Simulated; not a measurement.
Reaction (redistribution): `[Cl][Hf]([Cl])([Cl])[Br]` + `C=C[SiH](F)O[SiH3]` → `[SiH3][O][Hf]([Cl])([Cl])[Cl]` + `C=C[SiH](F)Br`

Computed with an electronic-structure code on PBE0-D4/def2-TZVP structures; ΔE is electronic, products minus reactants. CCSD(T)/CBS is the MP2 limit (def2-TZVPP, def2-QZVPP) plus CCSD(T) − MP2 in def2-TZVPP, frozen cores. DFT in def2-TZVPP. B3LYP here is the variant with VWN-RPA as its local correlation; programs differ in this. def2 core potentials past Kr. For Br, Hf outer-core shells are correlated without core-valence functions, which leaves a few kJ/mol of doubt a bond. Scalar relativity is left out up to krypton. Each species was taken in one conformer, which may not be the lowest.

Question: Is it downhill or uphill in electronic energy at CCSD(T)/CBS, and by how much? (Best estimate.)

Answer: the program gave: Uphill: ΔE = +5.3 kcal/mol.

Question: What do these levels give: revPBE-D4, r2SCAN0-D4, BHLYP-D4, CAM-B3LYP-D4, B2PLYP, B3LYP, r2SCAN0, RPA@PBE/def2-TZVPP, HF/def2-SVP, CCSD/def2-SVP, HF/def2-QZVPP, SCS-MP2/def2-QZVPP? (An estimate is asked.)

Answer: Computed: revPBE-D4 2.9, r2SCAN0-D4 5.8, BHLYP-D4 6.5, CAM-B3LYP-D4 4.8, B2PLYP 5.0, B3LYP 4.6, r2SCAN0 5.8, RPA@PBE/def2-TZVPP 5.2, HF/def2-SVP 4.0, CCSD/def2-SVP 1.3, HF/def2-QZVPP 7.4, SCS-MP2/def2-QZVPP 5.2 kcal/mol.

Largest T1 diagnostic among the species: 0.014.

From r2SCAN to r2SCAN0 (25 % exact exchange), in def2-TZVPP and without D4, ΔE moves by +0.8 kcal/mol. Leaving LDA and LC-ωPBE aside and taking each functional with its dispersion term where it has one, the values spread over 3.6 kcal/mol, from revPBE-D4 to BHLYP-D4. LDA lies +1.7 kcal/mol from PBE without D4. At CCSD(T), def2-SVP lies −3.9 kcal/mol from the extrapolated value and def2-TZVPP −0.3 kcal/mol.

Wall-clock times of runs on species here (5 to 13 atoms): revPBE-D4/def2-TZVPP single point (4 runs), 3.1 to 5.5 s each on 2 to 4 threads, plus one NVIDIA H100 GPU for 2 of the runs; PBE0-D4/def2-TZVP vibrational analysis (4 runs), 77 s to 2.5 min each on 2 to 4 threads, plus one NVIDIA H100 GPU for 3 of the runs. They ran on AMD EPYC 7R13 or Arm Neoverse V1 (where recorded). Some hosts and some GPUs were shared, so the times are rough. The program was a development build.
